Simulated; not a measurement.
No77+, configuration [Ar] 3d7.

Calculated with a radial shooting solver on a logarithmic mesh with Libxc functionals: scalar-relativistic Kohn-Sham, SCAN, spin-polarised, spherical densities, finite nucleus; open shells are filled with parallel spins first (spin-orbit coupling, left out, can overturn this in heavy ions); meta-GGA in the generalised Kohn-Sham scheme; Fermi nuclear charge, rms radius 5.9 fm (estimated from 0.836 A^(1/3) + 0.57 fm).

Energy parts (Ry):
part                        energy
total                  -60096.6484
kinetic                 76885.6954
electron-nucleus      -143356.7328
Hartree                  7053.3663
exchange-correlation     -678.9773

Orbitals (lengths in bohr, moments of r in powers of bohr):
[
 {"orbital": "1s up", "occ.": "1", "eigenvalue (Ry)": "-11476.76", "<r^2>": "0.0001926", "<r^4>": "1.105e-07"},
 {"orbital": "1s down", "occ.": "1", "eigenvalue (Ry)": "-11476.70", "<r^2>": "0.0001926", "<r^4>": "1.105e-07"},
 {"orbital": "2s up", "occ.": "1", "eigenvalue (Ry)": "-2588.264", "<r^2>": "0.002815", "<r^4>": "0.00001405"},
 {"orbital": "2s down", "occ.": "1", "eigenvalue (Ry)": "-2586.802", "<r^2>": "0.002813", "<r^4>": "0.00001403"},
 {"orbital": "2p up", "occ.": "3", "eigenvalue (Ry)": "-2149.096", "<r^2>": "0.002676", "<r^4>": "0.00001435"},
 {"orbital": "2p down", "occ.": "3", "eigenvalue (Ry)": "-2147.698", "<r^2>": "0.002673", "<r^4>": "0.00001431"},
 {"orbital": "3s up", "occ.": "1", "eigenvalue (Ry)": "-964.8750", "<r^2>": "0.01717", "<r^4>": "0.0004398"},
 {"orbital": "3s down", "occ.": "1", "eigenvalue (Ry)": "-962.4810", "<r^2>": "0.01721", "<r^4>": "0.0004418"},
 {"orbital": "3p up", "occ.": "3", "eigenvalue (Ry)": "-842.1140", "<r^2>": "0.01885", "<r^4>": "0.0005450"},
 {"orbital": "3p down", "occ.": "3", "eigenvalue (Ry)": "-839.8647", "<r^2>": "0.01890", "<r^4>": "0.0005478"},
 {"orbital": "3d up", "occ.": "5", "eigenvalue (Ry)": "-760.0753", "<r^2>": "0.01545", "<r^4>": "0.0003998"},
 {"orbital": "3d down", "occ.": "2", "eigenvalue (Ry)": "-757.3636", "<r^2>": "0.01550", "<r^4>": "0.0004027"}
]

The highest occupied level is 3d down at -10304.5 eV. For comparison, the ionisation energy in NIST's Atomic Spectra Database is 10270 eV (theoretical). In exact Kohn-Sham theory the highest level is minus the ionisation energy, but local and semilocal functionals leave it too shallow, through self-interaction and a potential that decays too fast; potentials with the right tail come closer. The density falls to 0.001 e/bohr^3 at r = 0.44 bohr. Summed over all electrons, <r^2> = 0.2779 bohr^2, which gives a Langevin (diamagnetic) susceptibility term of -0.22 x 10^-6 cm^3/mol. The spin density at the nucleus is -310 e/bohr^3 (1s -101, 2s -1106, 3s 897). Spin moment in Bohr magnetons: 3. The electron density at the nucleus is 1.621e+07 e/bohr^3 (large components only).

Timing: the calculation behind this took 0.13 s on one thread (processor not recorded).
